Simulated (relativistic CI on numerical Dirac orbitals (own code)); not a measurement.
Sensitivity of the levels of Sg XXXVIII to α and to the nuclear radius

Calculated at this level of theory: Dirac-Coulomb-Breit CI, separate exchange-only KLI orbitals for each configuration, derivatives by finite differences, unscaled Slater integrals, QED left out (own radial code, finite nucleus).

Configuration list (outside the closed core [Kr] 4d10 4f14): 5s2 5p6 5d, 5s2 5p6 5f, 5s2 5p5 5d2, 5s2 5p5 5d 5f, 5s2 5p6 6s, 5s 5p6 5d2, 5s2 5p6 6p. Double excitations out of closed p, d and f shells are left out; levels of such configurations are missing from the list, as are those of other unlisted configurations, and high levels can miss mixing partners.

With x = (α/α₀)² − 1 an excitation energy changes as ω = ω₀ + qx; K = 2q/ω₀ is the relative enhancement. Terms are leading LS components, so labels can repeat. The field-shift factor is F = δν/δ⟨r²⟩ for the transition from the lowest level.

Lowest level 5s2 5p6 5d 2D_3/2.

```csv
Level,ω₀ (cm⁻¹),q (cm⁻¹),K,F (GHz/fm²)
5s2 5p6 5d 2D_5/2,238032,243000,2.04,59.2
5s2 5p5 5d2 4D°_3/2,1160905,73780,0.127,144
5s2 5p5 5d2 4D°_1/2,1168896,86370,0.148,146
5s2 5p5 5d2 4F°_5/2,1185898,77740,0.131,146
5s2 5p5 5d2 2G°_7/2,1196094,72600,0.121,145
5s2 5p5 5d2 2P°_3/2,1246424,81470,0.131,149
5s2 5p5 5d2 4D°_5/2,1380082,314100,0.455,202
5s2 5p5 5d2 4G°_9/2,1402789,314700,0.449,203
5s2 5p5 5d2 4F°_7/2,1406347,318400,0.453,205
5s2 5p5 5d2 4D°_3/2,1418666,320400,0.452,202
5s2 5p5 5d2 4P°_5/2,1421621,318800,0.448,204
5s2 5p5 5d2 2H°_11/2,1431822,316300,0.442,206
5s2 5p5 5d2 2G°_7/2,1434940,314900,0.439,205
5s2 5p5 5d2 2S°_1/2,1446703,316700,0.438,203
5s2 5p5 5d2 2F°_7/2,1463839,317800,0.434,207
5s2 5p5 5d2 4D°_5/2,1467060,315500,0.43,207
5s2 5p5 5d2 4S°_3/2,1474181,317800,0.431,207
5s2 5p5 5d2 2G°_9/2,1481753,316900,0.428,208
5s2 5p5 5d2 2F°_5/2,1534301,304800,0.397,208
5s2 5p5 5d2 2D°_3/2,1569995,343700,0.438,158
5s2 5p5 5d2 2P°_1/2,1610504,322800,0.401,187
5s2 5p5 5d2 4G°_11/2,1640461,553800,0.675,263
5s2 5p5 5d2 2D°_5/2,1655990,557600,0.673,262
```

At this charge energies of transitions that change n are usually good to better than 1 %, and those within a shell (Δn = 0) to a few per cent.
